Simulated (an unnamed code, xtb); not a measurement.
# CH5LiOSi2: which of two structures lies lower

We compare I, a singlet given by its coordinates, with II, a singlet given by its coordinates. Both are isolated molecules in the gas phase, relaxed with PBE0-D3(BJ)/def2-SVP.

I (Å):

```xyz
10

C     0.3082    0.4290   -1.2797
Li   -2.7842   -0.8094   -1.9385
O    -2.1273    0.4192   -2.9078
Si   -0.2432   -0.8768   -0.1518
Si   -0.6765    0.9871   -2.5835
H     1.2969    0.8781   -1.1299
H    -0.4391   -0.5153    1.2926
H    -1.6510   -1.3491   -0.5547
H     0.5265   -2.1663   -0.1465
H    -0.1869    2.0631   -3.4893
```

Close contacts (Å): C1–Si4 1.81, C1–Si5 1.73, Li2–O3 1.70, Li2–Si5 2.84, O3–Si5 1.59, C1–H6 1.10, Li2–H8 1.87, Si4–H7 1.50, Si4–H8 1.54, Si4–H9 1.50, Si5–H10 1.49.

II (Å):

```xyz
10

C     0.7259   -0.3484    2.3504
Li   -0.0056    1.7822   -1.3574
O    -0.1767    1.6668    0.4097
Si    0.2050   -0.8311   -1.4965
Si    0.2063    0.1398    0.6203
H    -1.2143   -1.3579   -1.3418
H     1.0220   -2.0907   -1.3325
H     1.7504   -0.7557    2.3222
H     0.0726   -1.1511    2.7286
H     0.6881    0.5144    3.0312
```

Close contacts (Å): C1–Si5 1.87, Li2–O3 1.78, Li2–Si4 2.63, Li2–Si5 2.58, O3–Si5 1.59, Si4–Si5 2.33, C1–H8 1.10, C1–H9 1.10, C1–H10 1.10, Si4–H6 1.52, Si4–H7 1.51.

**Question.** Estimate which is lower in electronic energy at CCSD(T)/def2-SVP + ΔMP2/def2-TZVPP, and by roughly how much.

**Answer.** The CCSD(T)/def2-SVP + ΔMP2/def2-TZVPP calculation puts structure I lower, by 0.287 eV.

Level by level:

```json
{"level": "PBE0-D3(BJ)/def2-SVP", "geometry": "PBE0-D3(BJ)/def2-SVP", "E(II) − E(I) (eV)": "+0.009", "departure from the last row (eV)": "−0.278", "job, with rough time for the two": "optimisation, 79 s"}
{"level": "HF/def2-SVP", "geometry": "PBE0-D3(BJ)/def2-SVP", "E(II) − E(I) (eV)": "+0.438", "departure from the last row (eV)": "+0.151", "job, with rough time for the two": "part of the CCSD(T) run"}
{"level": "MP2/def2-SVP", "geometry": "PBE0-D3(BJ)/def2-SVP", "E(II) − E(I) (eV)": "+0.307", "departure from the last row (eV)": "+0.021", "job, with rough time for the two": "part of the CCSD(T) run"}
{"level": "CCSD(T)/def2-SVP", "geometry": "PBE0-D3(BJ)/def2-SVP", "E(II) − E(I) (eV)": "+0.203", "departure from the last row (eV)": "−0.084", "job, with rough time for the two": "single point"}
{"level": "CCSD(T)/def2-SVP + ΔMP2/def2-TZVPP", "geometry": "PBE0-D3(BJ)/def2-SVP", "E(II) − E(I) (eV)": "+0.287", "departure from the last row (eV)": "", "job, with rough time for the two": "single point, 17 s"}
```

PBE0-D3(BJ)/def2-SVP finds them nearly level. The largest departure from CCSD(T)/def2-SVP + ΔMP2/def2-TZVPP is that of PBE0-D3(BJ)/def2-SVP, 0.278 eV. Levels run at GFN2-xTB geometries aren't shown. The last row adds to CCSD(T) the change of the MP2 difference between the two basis sets, here +0.084 eV.

With harmonic frequencies from PBE0-D3(BJ)/def2-SVP (ideal gas, rigid rotor, one conformer each, 298.15 K, 1 atm): on the last row, ΔE + ΔZPE = +0.362, ΔH = +0.392, ΔG = +0.311 eV.

The correlated steps freeze 12 core orbitals; the last core shell of Li is correlated, in a basis made for valence electrons. Mirror images aren't counted in ΔG. Run with the unnamed code; the last row on 2 threads of Arm Neoverse V2 on a shared host.

Run times: 14 timed runs behind this (inputs of 10 atoms), on 2 threads of Arm Neoverse V2. The machines were shared, so the times are rough. The unnamed code was a development build.
